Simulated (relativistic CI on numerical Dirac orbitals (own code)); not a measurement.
**Sg⁹⁶⁺: sensitivity of the levels to the model**

Base calculation: Dirac-Coulomb-Breit CI, KLI orbitals optimised for each configuration, QED by a radiative potential, unscaled Slater integrals.

Configurations in the expansion (outside the closed core 1s2): 2s²2p⁶, 2s²2p⁵3s, 2s²2p⁵3p, 2s²2p⁵3d, 2s2p⁶3s, 2s2p⁶3p, 2s²2p⁵4s, 2s²2p⁵4p, 2s2p⁶3d, 2s²2p⁵4d, 2s²2p⁴3s², 2s²2p⁵4f, 2s²2p⁴3s3p, 2s²2p⁵5s, 2s²2p⁴3s3d, 2s²2p⁵5p, 2s²2p⁴3p², 2s²2p⁵5d, 2s²2p⁵5f, 2s²2p⁵5g, 2s²2p⁴3p3d, 2s2p⁵3s², 2s²2p⁴3d², 2s2p⁶4s, 2s2p⁶4p, 2s2p⁵3s3p, 2s2p⁶4d, 2s2p⁶4f, 2s2p⁵3s3d, 2s2p⁵3p², 2s2p⁵3p3d, 2s2p⁶5s, 2s2p⁶5p, 2s2p⁶5d, 2s2p⁶5f, 2s2p⁶5g. Levels of other configurations are missing.

Variants: (1) configuration mixing switched off. Shifts of the energy above 2s²2p⁶ ¹S0, in eV, for the lowest level and the first level of each name with at least 55 % of one term (blank where a level changes its place among those of its configuration and J or its character, or is not in the variant):

```tsv
Level	Base	Δ(1)
2s²2p⁶ ¹S0	0.0	0.0
2s²2p⁵3s ³P°2	16656.0	-0.9
2s²2p⁵3s ¹P°1	16671.4	-0.9
2s²2p⁵3p ³D3	19215.4	-1.4
2s²2p⁵3p ¹P1	19217.6	-1.1
2s²2p⁵3p ³P2	19239.0	-1.4
2s²2p⁵3p ¹S0	19337.0	+0.3
2s²2p⁵3d ³P°0	19469.9	-1.1
2s²2p⁵3d ³P°1	19482.9	-1.2
2s²2p⁵3d ³F°4	19920.8	-1.7
2s²2p⁵3d ³D°3	19949.9	-1.6
2s²2p⁵3d ¹P°1	19990.4	-1.3
2s²2p⁵3s ³P°0	24767.6	-1.3
2s²2p⁵3s ³P°1	24769.3	-1.9
```

At this charge energies of transitions that change n are usually good to better than 1 %, and those within a shell (Δn = 0) to a few per cent.

Ionisation energy from the two ground configurations alone: base 34474.4 eV. The NIST ASD value (theoretical) is 34500 eV.

LS names give the leading component of a level, which can be under half, so a name can repeat, a term be missing and a line seem to break the LS rules.

Time and hardware: two timed runs behind this took 1.9 s of wall time each, on one thread (processor not recorded).
